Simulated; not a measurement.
```yaml
crystal:
  periodic: [false, false, false]
  atoms:
    - {symbol: Li, position_ang: [-0.940362, -2.348711, -2.349336]}
    - {symbol: Br, position_ang: [-1.590867, -2.742518, 0.002078]}
    - {symbol: Li, position_ang: [-0.942582, -2.351205, 2.354517]}
    - {symbol: Br, position_ang: [-1.587803, 0.003717, -2.742053]}
    - {symbol: Li, position_ang: [-1.426403, 0.002157, 0.003419]}
    - {symbol: Br, position_ang: [-1.590367, 0.000849, 2.748698]}
    - {symbol: Li, position_ang: [-0.938020, 2.355052, -2.347209]}
    - {symbol: Br, position_ang: [-1.587966, 2.747179, 0.004567]}
    - {symbol: Li, position_ang: [-0.940152, 2.352566, 2.356599]}
    - {symbol: Br, position_ang: [1.442730, -2.580897, -2.579209]}
    - {symbol: Li, position_ang: [1.118756, -2.532980, 0.003393]}
    - {symbol: Br, position_ang: [1.440329, -2.583358, 2.586262]}
    - {symbol: Li, position_ang: [1.121268, 0.002190, -2.529229]}
    - {symbol: Br, position_ang: [1.212984, 0.000897, 0.004787]}
    - {symbol: Li, position_ang: [1.118937, -0.000241, 2.538638]}
    - {symbol: Br, position_ang: [1.445331, 2.584987, -2.576709]}
    - {symbol: Li, position_ang: [1.121252, 2.534806, 0.005904]}
    - {symbol: Br, position_ang: [1.442934, 2.582411, 2.588783]}
basis:
  gaussian: {orbitals: def2-TZVP, initial_orbitals: start.molden}
hamiltonian: {xc: pbe0, dispersion: d4}
scf: {omitted_lower_state_checks: [starts]}
output: {orbitals: {seedname: orbitals}}
```

The file start.molden holds the orbitals of an earlier run on this structure, at another level or in another basis.

```sh
$ dft run in.yaml --threads 4 --pin off --events-out ev --progress --plain --max-ram 6963MiB
```

Problem. Does this run fit into the memory that it is given?

Solution. No. It has 558 basis functions, and the program plans for 11 GiB where 7 GiB are given.

The PBE0-D4/def2-TZVP single point behind this (18 atoms in its input) lasted 16 s of wall time on 4 threads of Arm Neoverse V2. The host was shared with other jobs. The program was a development build.
